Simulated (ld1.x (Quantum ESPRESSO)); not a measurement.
**Transferability test, TM potential for silver (Ag)**

```
Element                 : Ag (Z = 47)
Generator               : ld1.x (Quantum ESPRESSO) 7.5
Type                    : norm-conserving Troullier–Martins (Kleinman–Bylander form)
Functional              : PBE
Relativity              : scalar-relativistic
Frozen core             : [Ar] 3d10
Valence charge          : 19
Reference configuration : 4s2 4p6 4d10 5s1 5p0
Partial waves           : 4s (bound): rc 1.30 bohr; 4p (bound): rc 1.00 bohr; 4d (bound): rc 1.45 bohr
Local potential         : the d channel
Core correction         : a·sin(br)/r model core inside 0.50 bohr
```

Occupied shells without a wave of their own: 5s. They enter only through the test configuration that unscreens the potential, and ld1.x also counts them in the model core charge.

Energies are relative to the spin-unpolarised reference configuration 4s2 4p6 4d10 5s1 5p0; without spin polarisation the order of configurations can differ from experiment.

ld1.x takes every shell without a wave as core, so the model core holds the 5s electrons as well and exchange and correlation see them twice. This cancels in the reference configuration, but the file is broken for other ones, and its errors say nothing about a proper core correction.

| valence configuration | charge | ΔE all-electron (eV) | error AE − PS (meV) |
| --- | --- | --- | --- |
| 4s2 4p6 4d10 5s0 5p0 | +1 | 7.757 | -460 |
| 4s2 4p6 4d9 5s0 5p0 | +2 | 29.871 | -780 |
| 4s2 4p6 4d8 5s0 5p0 | +3 | 66.064 | -1153 |
| 4s2 4p6 4d10 5s0 5p1 | 0 | 3.866 | -348 |
| 4s2 4p6 4d10 5s0.5 5p0 | +0.5 | 3.017 | -186 |
| 4s2 4p6 4d9 5s1 5p1 | 0 | 8.572 | -11 |
| 4s2 4p5 4d10 5s1 5p0 | +1 | 65.245 | -51 |

Levels in the configuration 4s2 4p6 4d9 5s1 5p1:

```csv
level,all-electron (eV),pseudo (eV)
4s,-101.070,-100.986
4p,-64.431,-64.368
4d,-12.527,-12.480
5s,-6.749,-7.112
5p,-2.084,-2.023
```

The potential misses its own reference levels by up to 0.3 eV.

The calculation behind this took 1.6 s of wall time on one thread (processor not recorded).
